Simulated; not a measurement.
Reaction: CH4GeN (SMILES [H]/[C]=[N]/[GeH3], doublet) → CH4GeN (SMILES [GeH3][CH]=[N], doublet)
Each species at its own B3LYP-D3(BJ)/def2-TZVP minimum.

Total energies in hartree. Radicals and triplets start from unrestricted determinants; spin-orbit coupling is neglected. Cores are frozen in correlated methods (noble-gas shells, and filled d and f shells in the p block). No relativity. The UHF reference of CH4GeN ([H]/[C]=[N]/[GeH3], doublet) is spin-contaminated (<S^2> up to 0.04 over the pure value in the sets run). The UHF reference of CH4GeN ([N]=[CH][GeH3], doublet) is spin-contaminated (<S^2> up to 0.17 over the pure value in the sets run).

```tsv
species	HF/cc-pVTZ	CCSD(T)/cc-pVTZ	HF/cc-pVQZ	CCSD(T)/cc-pVQZ	CCSD(T)/cc-pVDZ	CCSDT(Q)/cc-pVDZ
1: CH4GeN (SMILES [H]/[C]=[N]/[GeH3], doublet)	-2170.01544	-2170.52586	-2170.02641	-2170.56436	-2170.33601	-2170.33833
2: CH4GeN (SMILES [N]=[CH][GeH3], doublet)	-2170.03204	-2170.53113	-2170.04238	-2170.56858	-2170.34530	-2170.34797
```

**Question.** Work out the isomerisation energy (electronic) in kJ/mol: take Hartree-Fock from cc-pVQZ, extrapolate the CCSD(T) correlation energy as X^-3 (X = 3, 4), and add CCSDT(Q) - CCSD(T) in cc-pVDZ. 1 hartree = 2625.5 kJ/mol.

**Answer.** 
Species 1: correlation (64·(-0.53795) - 27·(-0.51042))/37 = -0.55804; step -0.00232; E1 = -2170.02641 + (-0.55804) + (-0.00232) = -2170.58677
Species 2: correlation (64·(-0.52620) - 27·(-0.49909))/37 = -0.54598; step -0.00267; E2 = -2170.04238 + (-0.54598) + (-0.00267) = -2170.59103
-1·E1 +1·E2 = -0.00426 hartree = -11.2 kJ/mol.
